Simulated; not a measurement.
Reactions of C$_{2}$H$_{9}$NOSi$_{2}$, SMILES `C=C[Si](N)(O)[SiH3]`.

Gas-phase electronic energies from the program, PBE0-D4/def2-TZVP geometries. CBS: MP2 limit from def2 TZ/QZ plus the TZ coupled-cluster correction, frozen cores. This one scheme is used for every species. Functionals use def2-TZVPP. Each species was taken in one conformer, which may not be the lowest.

| reaction | CCSD(T)/CBS(def2) (kJ/mol) |
| --- | --- |
| `C=C[Si](N)(O)[SiH3]` + CH₄ → `C=C[Si](C)(N)O` + SiH₄ | -5 |
| `C=C[Si](N)(O)[SiH3]` + NH₃ → `N[Si](N)(O)[SiH3]` + `C=C` | -61 |
| `C=C[Si](N)(O)[SiH3]` + SiH₄ → `C=C[Si](O)([SiH3])[SiH3]` + NH₃ | 68 |
| `C=C[Si](N)(O)[SiH3]` + HCl → `C=C[Si](N)(O)Cl` + SiH₄ | -121 |
| `C=C[Si](N)(O)[SiH3]` + H₂O → `C=C[Si](N)(O)O` + SiH₄ | -122 |
| `C=C[Si](N)(O)[SiH3]` + H–F → `C=C[Si](N)(O)F` + SiH₄ | ? |
| `C=C[Si](N)(O)[SiH3]` → `C=C[SiH3]` + `N[Si]O` | ? |
| `C=C[Si](N)(O)[SiH3]` + `[AlH3]` → `N[Si](O)([AlH2])[SiH3]` + `C=C` | 19 |
| `C=C[Si](N)(O)[SiH3]` + `OC(O)(F)Cl` → `C=C[Si](N)(O)Cl` + `OC(O)(F)[SiH3]` | -150 |
| `C=C[Si](N)(O)[SiH3]` + `O[SiH3]` → `N[Si](O)([SiH3])O[SiH3]` + `C=C` | ? |

Fill in the missing values. (Best estimate.)

The calculation gave: `C=C[Si](N)(O)[SiH3]` + H–F → `C=C[Si](N)(O)F` + SiH₄: -169.1 kJ/mol; `C=C[Si](N)(O)[SiH3]` → `C=C[SiH3]` + `N[Si]O`: +134.7 kJ/mol; `C=C[Si](N)(O)[SiH3]` + `O[SiH3]` → `N[Si](O)([SiH3])O[SiH3]` + `C=C`: -128.5 kJ/mol.

Largest T1 diagnostic: 0.014, for `N[Si]O`.

Wall-clock times of runs on species here (2 to 16 atoms): PBE0-D4/def2-TZVPP single point (22 runs), 0.15 to 16 s each on 2 to 4 threads, plus one NVIDIA H100 GPU for 7 of the runs; PBE0-D4/def2-TZVP relaxation (22 runs), 0.65 to 68 s each on 2 to 4 threads, plus one NVIDIA H100 GPU for 7 of the runs. They ran on various AMD EPYC, Arm Neoverse and Intel Xeon processors (where recorded). Some hosts and some GPUs were shared, and the program was a development build.
